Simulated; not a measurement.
Calculated with an electronic-structure code (gas phase, PBE0-D4/def2-TZVP geometries, no zero-point term in ΔE). CCSD(T)/CBS is the MP2 limit (def2-TZVPP, def2-QZVPP) plus CCSD(T) − MP2 in def2-TZVPP, frozen cores. DFT in def2-TZVPP. B3LYP here is the variant with VWN-RPA as its local correlation; programs differ in this. Elements past krypton have def2 core potentials. For I, Se, Sn outer-core shells are correlated without core-valence functions, which leaves a few kJ/mol of doubt a bond. Scalar relativity is left out up to krypton. Each species was taken in one conformer, which may not be the lowest.

Reaction (substitution at a C–Sn bond): `[CH3][Sn]([F])([F])[I]` + `C[Se][SiH](O)F` → `CO[SiH](F)[Se]C` + `[F][SnH]([F])[I]`

```tsv
level	ΔE (kJ/mol)	difference from CCSD(T)/CBS
PBE-D4	106.3	-7.1
r2SCAN-D4	107.7	-5.7
PBE0-D4	106.0	-7.4
B3LYP-D4	102.0	-11.4
ωB97X-V	101.2	-12.2
ωB97M-V	105.8	-7.6
B2PLYP	107.3	-6.1
PBE	106.4	-7.0
r2SCAN	107.9	-5.5
PBE0	106.0	-7.4
B3LYP	102.1	-11.3
HF/def2-TZVPP	91.7	-21.7
MP2/def2-TZVPP	119.4	6.0
SCS-MP2/def2-TZVPP	110.6	-2.8
CCSD/def2-TZVPP	107.3	-6.1
CCSD(T)/def2-TZVPP	109.3	-4.1
HF/def2-QZVPP	90.6	-22.8
MP2/def2-QZVPP	121.4	8.0
SCS-MP2/def2-QZVPP	112.6	-0.8
HF/CBS(def2)	90.4	-23.0
MP2/CBS(def2)	123.5	10.1
CCSD/CBS(def2)	111.4	-2.0
CCSD(T)/CBS	113.4	0
```

Largest T1 diagnostic among the species: 0.013.

In def2-TZVPP, CCSD(T) changes the Hartree–Fock value by +17.6 kJ/mol (the triples alone add +2.0 kJ/mol) and MP2 changes it by +27.7 kJ/mol.

CCSD(T)/CBS has its own doubt, a few kJ/mol and more with outer-core shells, so smaller differences from it don't rank the levels.

Wall-clock times of runs on species here (5 to 13 atoms): PBE-D4/def2-TZVPP single point (4 runs), 2.2 to 2.6 s each on 2 to 4 threads, plus one NVIDIA H100 GPU for one of the runs; CCSD(T)/def2-TZVPP single point (4 runs), 2.4 s to 5.3 min each on 2 to 4 threads, plus one NVIDIA H100 GPU for 2 of the runs. They ran on AMD EPYC 7R13 or Arm Neoverse V2. The hosts and some GPUs were shared with other jobs. The program was a development build.
